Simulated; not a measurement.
The structure below was handed to an optimiser as a first guess. [BH2]+ (intended: bonds B1–H2, B1–H3), bond B1-H2 stretched by 0.5 A.

```xyz
3

B      0.1671    -0.0013    -0.0024
H     -1.5084    -0.0077     0.0201
H      1.3414     0.0089    -0.0176
```
Charge +1, spin multiplicity 1.

Q: What does the optimisation end at, by Hartree-Fock/def2-TZVP, restricted as run?

A: After 5 energy evaluations the energy has fallen by 177.8 kJ/mol and the intended bonds are there. Against the start: Newly counted as bonds: B1–H2 (1.68 → 1.17 Å). The end point (D∞h): minimum.

Final geometry:
```xyz
3

B      0.0000    -0.0001     0.0000
H     -1.1671    -0.0069     0.0155
H      1.1672     0.0068    -0.0154
```

Bonds are judged by distance (1.2 times the sum of covalent radii, 1.32 for bridging hydrogen, 1.5 where pieces are held stiffly; atoms across a flat four-ring of two O, N, S or halogen bridges, and doubly bridged s-block atoms, are not joined).
